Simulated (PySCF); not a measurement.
Cost against size for one kind of job: PBE0-D3(BJ)/def2-SVP geometry optimisation, gas phase in PySCF; work: geometry optimisation from a GFN2-xTB start shaken at random. Hardware: Arm Neoverse V2, one thread, no GPU, on a shared host. Times come from a shared host and carry two figures at best. Peak memory is the resident size of the whole Python process, interpreter and libraries included.

| species (SMILES) | atoms | electrons | basis functions | SCF cycles | gradient evaluations | wall time | peak memory |
| --- | --- | --- | --- | --- | --- | --- | --- |
| [PH3+][BH2-]C(Cl)(Cl)Cl | 11 | 82 | 125 | 82 | 13 | 99 s | 0.53 GiB |
| [SiH3][O][GaH][O][SiH3] | 12 | 82 | 131 | 67 | 10 | 79 s | 0.55 GiB |
| C[Te+](C)[B-](Cl)(Cl)Cl | 13 | 126 | 152 | 68 | 10 | 2.0 min | 0.62 GiB |
| C[N+](C)(C)[AlH2-][CH2]F | 20 | 66 | 167 | 105 | 16 | 3.9 min | 0.80 GiB |
| [SiH3]C[Si]1(Cl)C=CC=C1 | 17 | 84 | 169 | 53 | 8 | ? | ? |
| O=[N+]([O-])c1ccccc1I | 14 | 116 | 172 | 72 | 9 | ? | ? |

**Question.** Estimate the withheld figures.

**Answer.** `[SiH3]C[Si]1(Cl)C=CC=C1`: 1.8 min, 0.71 GiB; `O=[N+]([O-])c1ccccc1I`: 2.7 min, 0.73 GiB.

**Question.** Which species took longest, and how many times the shortest run?

**Answer.** `C[N+](C)(C)[AlH2-][CH2]F`, at 3.9 min: about 3 times the shortest (79 s).
